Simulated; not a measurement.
The numbers below are computed, except where a source is named.
Species: Fr3+. Configuration: [Xe] 4f14 5d9.5 6s2 6p4 6d0.5 (fractional occupations, a model configuration). Code: a radial shooting solver on a logarithmic mesh with Libxc functionals. Model: non-relativistic Kohn-Sham, XLYP, spin-polarised, spherical densities, point nucleus; open shells are filled with parallel spins first (spin-orbit coupling, left out, can overturn this in heavy ions); relativity is left out, which matters for an element this heavy.

Unscreened Slater integrals over Kohn-Sham orbitals (eV). They are taken over the spin-up orbitals. Empty in this configuration: 5f.

\begin{tabular}{lr}
integral & value \\ \hline
F0(6d,6d) & 8.8189 \\
F2(6d,6d) & 4.8077 \\
F4(6d,6d) & 3.2656 \\
F0(6d,6p) & 9.8809 \\
F2(6d,6p) & 5.0147 \\
G1(6d,6p) & 5.7226 \\
G3(6d,6p) & 3.6311 \\
F0(6d,6s) & 10.184 \\
G2(6d,6s) & 3.7496 \\
F0(6d,5d) & 11.144 \\
F2(6d,5d) & 2.6757 \\
F4(6d,5d) & 1.1869 \\
G0(6d,5d) & 0.52235 \\
G2(6d,5d) & 0.68711 \\
G4(6d,5d) & 0.58644 \\
F0(6d,5f) & 10.286 \\
F2(6d,5f) & 4.1695 \\
F4(6d,5f) & 2.4416 \\
G1(6d,5f) & 3.0734 \\
G3(6d,5f) & 2.2496 \\
G5(6d,5f) & 1.6826 \\
F0(6p,6p) & 11.691 \\
F2(6p,6p) & 6.4600 \\
F0(6p,6s) & 12.294 \\
G1(6p,6s) & 8.4491 \\
F0(6p,5d) & 14.250 \\
F2(6p,5d) & 4.6371 \\
G1(6p,5d) & 1.3295 \\
G3(6p,5d) & 1.2935 \\
F0(6p,5f) & 12.576 \\
F2(6p,5f) & 6.0020 \\
G2(6p,5f) & 4.5220 \\
G4(6p,5f) & 3.2711 \\
F0(6s,6s) & 13.041 \\
F0(6s,5d) & 15.618 \\
G2(6s,5d) & 1.9492 \\
F0(6s,5f) & 13.463 \\
G3(6s,5f) & 4.4093 \\
F0(5d,5d) & 24.187 \\
F2(5d,5d) & 12.849 \\
F4(5d,5d) & 8.7219 \\
F0(5d,5f) & 17.425 \\
F2(5d,5f) & 7.6555 \\
F4(5d,5f) & 4.7408 \\
G1(5d,5f) & 8.6023 \\
G3(5d,5f) & 5.2526 \\
G5(5d,5f) & 3.7201 \\
F0(5f,5f) & 14.263 \\
F2(5f,5f) & 7.0120 \\
F4(5f,5f) & 4.5095 \\
F6(5f,5f) & 3.2814 \\
\end{tabular}

Derived for the open shells (J is the average intra-shell exchange parameter used in DFT+U). 5d: Racah B = F2/49 - 5 F4/441 = 0.1633 eV, C = 35 F4/441 = 0.6922 eV, C/B = 4.24, F4/F2 = 0.679, J = (F2 + F4)/14 = 1.541 eV. 6p: J = F2/5 = 1.292 eV. 6d: Racah B = F2/49 - 5 F4/441 = 0.06109 eV, C = 35 F4/441 = 0.2592 eV, C/B = 4.24, F4/F2 = 0.679, J = (F2 + F4)/14 = 0.5767 eV.

Cost: the run behind this took 0.28 s (wall time) on one thread (processor not recorded).
